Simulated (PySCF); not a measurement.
Compound: Cu(NCMe)(CF3), C3H3CuF3N (singlet state).
Bonds: Cu1–N2, Cu1–C8, N2–C3, C3–C4, C8–F9, C8–F10, C8–F11. Hydrogens: H5, H6, H7 on C4.

The closed-shell ground state was solved at several levels (PySCF, density fitting, gas phase, non-relativistic). Isolated species at its PBE0-D3(BJ)/def2-SVP geometry, gas phase.

```csv
level,basis functions,total energy (Eh),HOMO (eV),LUMO (eV),gap (eV),dipole (D)
B3LYP/pcSseg-1 (pcSseg-2 on Cu),207,-2111.0096,-6.05,-1.28,4.77,11.93
B3LYP/def2-SVPD,207,-2110.4375,-6.16,-1.47,4.69,12.25
PBE/pcJ-1 (pcSseg-1 on Cu),264,-2110.0676,-4.92,-1.95,2.97,11.09
PBE0/pcSseg-1 (pcSseg-2 on Cu),207,-2110.2168,-6.20,-1.03,5.17,12.08
```

**Question.** What might PBE/pcSseg-1 (pcSseg-2 on Cu) (207 basis functions) give for the same quantities?

**Answer.** Total energy -2110.2401 Eh, HOMO -5.00 eV, LUMO -1.97 eV, gap 3.03 eV, dipole 11.06 D.

**Question.** Over all these levels, which gives the widest orbital gap and which the narrowest?

**Answer.** PBE0/pcSseg-1 (pcSseg-2 on Cu) (global hybrid, 25 % exact exchange) has the widest, 5.17 eV, and PBE/pcJ-1 (pcSseg-1 on Cu) (GGA) the narrowest, 2.97 eV. Functional and basis both differ between the two, so the spread mixes both effects.

**Question.** In the pcSseg-1 (pcSseg-2 on Cu) basis, how does the gap go with the fixed share of exact exchange?

**Answer.** PBE (0 %) 3.03 eV; B3LYP (20 %) 4.77 eV; PBE0 (25 %) 5.17 eV. Each rise in the share widens the gap here.

**Question.** How far do the dipole and the HOMO energy spread over the levels?

**Answer.** The dipole runs from 11.06 to 12.25 D (mean 11.68 D) and the HOMO from -6.20 to -4.92 eV.

Wall-clock times with 11 atoms in the input: B3LYP/pcSseg-1 Cu:pcSseg-2 NMR shielding, 34 s; PBE0/pcSseg-1 Cu:pcSseg-2 NMR shielding, 48 s; PBE/pcSseg-1 Cu:pcSseg-2 NMR shielding, 53 s; PBE/pcJ-1 Cu:pcSseg-1 indirect spin-spin coupling, 68 s; TDDFT B3LYP/def2-SVPD, 71 s. They ran on one thread of Arm Neoverse V1. This isn't a like-for-like benchmark. The hosts were shared, so the times are rough.
